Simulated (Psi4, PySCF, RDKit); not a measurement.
Conformational energy of SMILES CCCCC(F)(F)F (C5H9F3). Scanned: dihedral C1–C2–C3–C4; all other coordinates were relaxed at GFN2-xTB. Points at φ and −φ are mirror images. Heavy atoms are numbered in the order of the SMILES CCCCC(F)(F)F, hydrogens after them in the order of the atoms that carry them; the mirror image has the same energies with the sign of each dihedral reversed.

Computed with: RKS-B3LYP/6-31G* = restricted B3LYP/6-31G*, spherical d, density fitting // GFN2-xTB run with PySCF; RHF/6-31G* = restricted Hartree-Fock/6-31G*, spherical d, density fitting // GFN2-xTB run with PySCF; MMFF94 // GFN2-xTB (RDKit); PBE-D3(BJ)/def2-SVP // GFN2-xTB (Psi4).

Energies relative to the lowest point of each profile, in mEh; the last columns give the difference from PBE-D3(BJ):

```
φ / °  RKS-B3LYP/6-31G*  RHF/6-31G*  MMFF94  PBE-D3(BJ)/def2-SVP  RKS-B3LYP/6-31G* − PBE-D3(BJ)/def2-SVP  RHF/6-31G* − PBE-D3(BJ)/def2-SVP  MMFF94 − PBE-D3(BJ)/def2-SVP
-----  ----------------  ----------  ------  -------------------  --------------------------------------  --------------------------------  ----------------------------
-165                0.7         0.8     0.9                  0.8                                     0.0                               0.0                           0.2
-150                2.5         2.8     3.2                  2.6                                    -0.1                               0.2                           0.7
-135                4.4         4.9     5.6                  4.5                                    -0.1                               0.3                           1.1
-120                5.2         5.8     6.6                  5.3                                     0.0                               0.5                           1.3
-105                4.6         5.0     5.5                  4.4                                     0.2                               0.7                           1.2
-90                 2.9         3.3     3.4                  2.5                                     0.5                               0.8                           0.9
-75                 1.6         1.9     1.7                  1.0                                     0.6                               0.9                           0.7
-60                 1.4         1.7     1.5                  0.7                                     0.7                               1.0                           0.8
-45                 2.8         3.2     2.9                  2.0                                     0.8                               1.2                           0.9
-30                 5.3         6.0     5.4                  4.3                                     1.0                               1.7                           1.1
-15                 7.9         8.9     7.9                  6.8                                     1.1                               2.1                           1.1
0                   9.0        10.1     9.0                  7.8                                     1.3                               2.4                           1.3
15                  7.9         8.9     7.9                  6.8                                     1.1                               2.1                           1.1
30                  5.3         6.0     5.4                  4.3                                     1.0                               1.7                           1.1
45                  2.8         3.2     2.9                  2.0                                     0.8                               1.2                           0.9
60                  1.4         1.7     1.5                  0.7                                     0.7                               1.0                           0.8
75                  1.6         1.9     1.7                  1.0                                     0.6                               0.9                           0.7
90                  2.9         3.3     3.4                  2.5                                     0.5                               0.8                           0.9
105                 4.6         5.0     5.5                  4.4                                     0.2                               0.7                           1.2
120                 5.2         5.8     6.6                  5.3                                     0.0                               0.5                           1.3
135                 4.4         4.9     5.6                  4.5                                    -0.1                               0.3                           1.1
150                 2.5         2.8     3.2                  2.6                                    -0.1                               0.2                           0.7
165                 0.7         0.8     0.9                  0.8                                     0.0                               0.0                           0.2
180                 0.0         0.0     0.0                  0.0                                     0.0                               0.0                           0.0
```

RKS-B3LYP/6-31G* is furthest from PBE-D3(BJ)/def2-SVP at 0 (1.3 mEh, above); its mean absolute difference over the points is 0.5 mEh.

RHF/6-31G* is furthest from PBE-D3(BJ)/def2-SVP at 0 (2.4 mEh, above); its mean absolute difference over the points is 0.9 mEh.

MMFF94 is furthest from PBE-D3(BJ)/def2-SVP at -120 (1.3 mEh, above); its mean absolute difference over the points is 0.9 mEh.
